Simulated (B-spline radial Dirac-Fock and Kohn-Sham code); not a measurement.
**How core holes in Th⁷⁺ decay**

System: thorium as Th⁷⁺ in the configuration [Xe] 4f14 5d10 6s2 6p3.

Input file task.json (cfg lists n, l and occupation; rrms is the nuclear radius in fm):

```json
{"items": [{
  "Z": 90,
  "q": 7,
  "cfg": [[1, 0, 2], [2, 0, 2], [2, 1, 6], [3, 0, 2], [3, 1, 6], [3, 2, 10], [4, 0, 2], [4, 1, 6], [4, 2, 10], [4, 3, 14], [5, 0, 2], [5, 1, 6], [5, 2, 10], [6, 0, 2], [6, 1, 3]],
  "A": 232,
  "rrms": 5.7848,
  "do": ["binding", "quiet", "decay"],
  "holes": ["K", "L1", "L2", "L3", "M1", "M2", "M3", "M4", "M5", "N1", "N2", "N3", "N4", "N5", "N6", "N7"]
}]}
```

Run with: `python xray_run.py task.json out`

Method: independent-particle radiative and Coulomb Auger rates from relativistic LDA hole-state orbitals, with Dirac-Fock energies. Computed with a radial B-spline solver.

Partial widths are in eV. Coster-Kronig decay leaves a hole in the same principal shell; its rates are the weakest part of the model, often 1.5 to 2.5 times too large and more for N holes. Holes without an open Auger channel, or with an unreliable SCF state, are not listed.

| hole | radiative | Auger | Coster-Kronig | total | fluorescence yield | lifetime (fs) |
| --- | --- | --- | --- | --- | --- | --- |
| K | 83.1 | 1.98 | 0 | 85.1 | 0.977 | 0.00773 |
| L1 | 2.19 | 2.21 | 11.1 | 15.5 | 0.141 | 0.0424 |
| L2 | 3.79 | 3.09 | 0.839 | 7.72 | 0.491 | 0.0852 |
| L3 | 3.23 | 4.48 | 0 | 7.70 | 0.419 | 0.0854 |
| M1 | 0.0997 | 1.58 | 17.1 | 18.8 | 0.00531 | 0.0351 |
| M2 | 0.111 | 1.68 | 12.4 | 14.2 | 0.00780 | 0.0464 |
| M3 | 0.122 | 2.30 | 7.94 | 10.4 | 0.0118 | 0.0636 |
| M4 | 0.154 | 3.13 | 0.00823 | 3.29 | 0.0467 | 0.200 |
| M5 | 0.143 | 3.34 | 0 | 3.48 | 0.0410 | 0.189 |
| N1 | 0.00533 | 0.385 | 9.30 | 9.69 | 0.000550 | 0.0679 |
| N2 | 0.00705 | 0.403 | 7.79 | 8.20 | ? | ? |
| N3 | 0.00505 | 0.455 | 5.80 | 6.26 | 0.000807 | 0.105 |
| N4 | 0.00347 | 0.577 | 4.56 | 5.14 | 0.000675 | 0.128 |
| N5 | 0.00272 | 0.650 | 4.11 | 4.77 | 0.000570 | 0.138 |
| N6 | 9.74e-05 | 0.0513 | 0 | 0.0514 | 0.00190 | 12.8 |
| N7 | 8.92e-05 | 0.0537 | 0 | 0.0538 | 0.00166 | 12.2 |

Task: What are the fluorescence yield and the lifetime of the N2 hole?

Result: The yield is the radiative width over the total, 0.000860, and the lifetime is ħ/Γ = 0.0803 fs.
